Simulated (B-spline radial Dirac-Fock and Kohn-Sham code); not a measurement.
These are calculated numbers from a radial B-spline solver; the model is independent-particle radiative and Coulomb Auger rates from relativistic LDA hole-state orbitals, with Dirac-Fock energies.

Q: A single inner-shell vacancy in a neutral atom gives this computed emission spectrum. Which element, which hole, and which lines?

```csv
energy (eV),relative intensity
14679.3,8.3
17542.9,11.4
17855.6,100.0
20602.0,2.1
21629.1,2.4
21711.1,22.4
22697.7,5.0
```

A: Rutherfordium (Z = 104), hole in L3 (2p3/2). In order of rising energy the lines are Lℓ (L3-M1), Lα2 (L3-M4), Lα1 (L3-M5), Lβ6 (L3-N1), Lβ15 (L3-N4), Lβ2 (L3-N5), Lβ5 (L3-O5).
